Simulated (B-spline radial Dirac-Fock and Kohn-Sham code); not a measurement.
## Magnetic form factor of the 6d shell of Fm

System: neutral fermium, configuration 1s2 2s2 2p6 3s2 3p6 3d10 4s2 4p6 4d10 4f14 5s2 5p6 5d10 5f12 6s2 6p6 6d2 (an excited configuration).

Model: Dirac-Fock densities. Program: a B-spline atomic structure program. ⟨j_K⟩ is the integral of the 6d radial density with the spherical Bessel function j_K(4πsr), s = sin θ/λ.

```
s (Å⁻¹)     ⟨j0⟩     ⟨j2⟩     ⟨j4⟩
      0   1.0000   0.0000   0.0000
   0.05   0.6363   0.1266   0.0127
    0.1   0.2230   0.1892   0.0636
   0.15   0.0564   0.1462   0.0877
    0.2   0.0018   0.0961   0.0829
   0.25  -0.0129   0.0591   0.0690
    0.3  -0.0130   0.0340   0.0545
   0.35  -0.0084   0.0177   0.0416
    0.4  -0.0033   0.0076   0.0308
   0.45   0.0009   0.0019   0.0221
    0.5   0.0036  -0.0010   0.0152
    0.6   0.0054  -0.0018   0.0060
    0.7   0.0042  -0.0002   0.0014
    0.8   0.0023   0.0015  -0.0003
    0.9   0.0007   0.0024  -0.0005
      1  -0.0003   0.0026   0.0000
    1.1  -0.0006   0.0022   0.0007
    1.2  -0.0005   0.0016   0.0012
    1.4   0.0002   0.0005   0.0015
    1.6   0.0007  -0.0001   0.0012
```

Radial moments of the shell: ⟨r²⟩ = 26.68, ⟨r⁴⟩ = 1622, ⟨r⁶⟩ = 175600 in powers of bohr.

Values without a named source are computed, but for edge energies of neutral atoms, which are taken from tables.
